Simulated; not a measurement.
Task: Es2+, configuration [Xe] 4f14 5d10 5f11.5 6s1.5 6p6 (fractional occupations, a model configuration). All-electron calculation, scalar-relativistic Kohn-Sham, PBEsol, spin-polarised, spherical densities, point nucleus; open shells are filled with parallel spins first (spin-orbit coupling, left out, can overturn this in heavy ions). Program: a radial shooting solver on a logarithmic mesh with Libxc functionals. Some entries of the table are withheld. Estimate them.

orbital,occ.,eigenvalue (eV),r(max) (bohr),<r^2> (bohr^2)
1s up,1,-139346.6,0.007037,0.0002104
1s down,1,-139346.5,0.007037,0.0002104
2s up,1,-26825.35,0.04288,0.003114
2s down,1,-26825.31,0.04288,0.003114
2p up,3,-21612.03,0.03757,0.002917
2p down,3,-21611.99,0.03757,0.002917
3s up,1,-6937.141,0.1221,0.02000
3s down,1,-6936.787,0.1221,0.02000
3p up,3,-5516.256,0.1270,0.02220
3p down,3,-5515.882,0.1270,0.02220
3d up,5,-4431.827,0.1042,0.01861
3d down,5,-4431.523,0.1042,0.01861
4s up,1,-1849.867,0.2710,0.09087
4s down,1,-1849.606,0.2710,0.09088
4p up,3,-1387.841,0.2937,0.1086
4p down,3,-1387.606,0.2937,0.1086
4d up,5,-974.9513,0.2961,0.1175
4d down,5,-974.6898,0.2961,0.1175
4f up,7,-554.5954,0.2535,0.1118
4f down,7,-554.2241,0.2536,0.1117
5s up,1,-434.0487,0.5524,0.3726
5s down,1,-432.9767,0.5522,0.3720
5p up,3,-286.6056,0.6190,0.4823
5p down,3,-285.2570,0.6186,0.4813
5d up,5,-146.2393,0.6913,0.6547
5d down,5,-144.6355,0.6905,0.6531
6s up,1,-73.6364,1.162,1.813
6s down,0.5,-71.9596,1.163,1.830
6p up,3,-39.7523,1.417,2.930
6p down,3,-38.5453,1.425,2.990
5f up,7,(1),0.8501,1.607
5f down,4.5,(2),0.8488,1.670

Result: 
(1) 5f up eigenvalue (eV): -19.6630
(2) 5f down eigenvalue (eV): -18.0183

The calculation behind this needed 0.5 s of wall time on one thread of Arm Neoverse N1. The host was shared, so the time is rough.
